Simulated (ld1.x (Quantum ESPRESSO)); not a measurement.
# At (Z = 85): TM semilocal pseudisation with PBE, scalar-relativistic reference atom.

astatine, norm-conserving Troullier–Martins (semilocal form), made with ld1.x (Quantum ESPRESSO) 7.5 (PBE, scalar-relativistic). Core [Xe] 4f14 5d10, reference 6s1.75 6p5.25. Waves: 6p (bound): rc 2.20 bohr; 6d channel at 0.4 Ry: rc 2.05 bohr; 6s (bound): rc 1.50 bohr. Local part: the s channel. Core correction: none.

All-electron outer shells of the reference configuration (PBE, scalar-relativistic, ld1.x):

```tsv
shell	level (eV)	outermost node (bohr)	outermost maximum (bohr)
5p	-117.25	0.46	0.82
5d	-40.02	0.49	0.97
6s	-19.61	0.93	1.70
6p	-6.83	1.07	2.16
```

Question: Does the generator finish with these settings?

Answer: Yes, a potential is produced and its reference levels are reproduced.

Question: Estimate the cutoffs (Ry, on a coarse ladder) from which the occupation-weighted sum of valence levels, in a spherical-Bessel basis at the reference potential, stays within 10 and 1 mRy of its value at 400 Ry.

Answer: 55 Ry and 110 Ry.

Question: Which valence shell sets the plane-wave cutoff?

Answer: 6s: its level needs 100 Ry to come within 1 mRy, against 25 Ry for 6p.

Question: Tests: 6s2 6p5; 6s2 6p4; 6s2 6p3; 6s2 6p4.5; 6s1 6p5; 6s2 6p5.3; 6s1 6p6. Which has the largest error in its energy relative to the reference configuration, and how large is it?

Answer: 6s2 6p3, with -22 meV (all-electron minus pseudo) on +26.00 eV.

Time and hardware: the run behind this needed 1.7 s on one thread (processor not recorded).
